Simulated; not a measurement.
Polarisabilities and homonuclear dispersion coefficients (atomic units). Calculated with a radial shooting solver on a logarithmic mesh with Libxc functionals: non-relativistic Kohn-Sham, LDA (Slater exchange, Perdew-Wang correlation), spin-polarised, spherical densities, point nucleus; open shells are filled with parallel spins first. Response by self-consistent Sternheimer equations with the Hartree and adiabatic LDA kernel. For heavy and open-shell atoms this level of theory can miss by tens of per cent. "Uncoupled" leaves out the induced potential. Quadrupole and octupole values are given only where no p, d or f shell is open. The Sternheimer factor gamma scales a distant field gradient at the nucleus by 1 - gamma.

species  configuration  alpha1 (bohr^3)  alpha1, uncoupled  alpha2 (bohr^5)  alpha3 (bohr^7)     C6      C8  Sternheimer gamma  recommended alpha1
C         [He] 2s2 2p2            13.38              17.92                -                -  54.14       -                  -        11.3 +/- 0.4
Fe        [Ar] 3d6 4s2            58.50              107.1                -                -  514.9       -                  -            62 +/- 4
Si3+          [Ne] 3s1            6.635              7.872            12.73            47.38  12.07   156.7              -1.43                   -
Sc        [Ar] 3d1 4s2            116.8              225.0                -                -   1431       -                  -           97 +/- 10
Sr            [Kr] 5s2            188.5              352.6             4962           121500   2969  387400               5.85       197.2 +/- 0.2
Ti        [Ar] 3d2 4s2            97.84              186.9                -                -   1107       -                  -           87 +/- 10
V         [Ar] 3d3 4s2            85.09              160.1                -                -  896.5       -                  -           87 +/- 10
Si        [Ne] 3s2 3p2            41.85              62.18                -                -  342.7       -                  -        37.3 +/- 0.7
F         [He] 2s2 2p5            4.207              4.892                -                -  11.36       -                  -       3.74 +/- 0.08

Recommended values: Schwerdtfeger and Nagle, table of static dipole polarisabilities (2023 update), measured or computed.

Beside tabulated values, note that relativity, absent from the non-relativistic runs, is large for the heavy elements.

Timing: 9 timed runs behind this took 0.21 to 0.96 s of wall time each (median 0.66 s), on one thread (processor not recorded).
